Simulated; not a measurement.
The same group exchange along the group O, S, Se.

Gas-phase electronic energies from the program, PBE0-D4/def2-TZVP geometries. CCSD(T)/CBS is the MP2 limit (def2-TZVPP, def2-QZVPP) plus CCSD(T) − MP2 in def2-TZVPP, frozen cores. This one scheme is used for every species. Functionals use def2-TZVPP. For Se outer-core shells are correlated without core-valence functions, which leaves a few kJ/mol of doubt a bond. Scalar relativity is left out up to krypton. Each species was taken in one conformer, which may not be the lowest.

| reaction | CCSD(T)/CBS(def2) (kJ/mol) |
| --- | --- |
| `CCOC` + `FBF` → `COB(F)F` + ethane | -195 |
| `CCSC` + `FBF` → `CSB(F)F` + ethane | -100 |
| `CC[Se]C` + `FBF` → `C[Se]B(F)F` + ethane | ? |

**Question.** Fill in the missing values. (An estimate is asked.)

**Answer.** The calculation gave: `CC[Se]C` + `FBF` → `C[Se]B(F)F` + ethane: -91.0 kJ/mol.

Largest T1 diagnostic: 0.013, for `FBF`.

Wall times of runs on species here: CCSD(T)/def2-QZVPP single point (2 runs), 46 s to 4.8 min each. They ran on 2 threads (processor not recorded). Development build of the program.
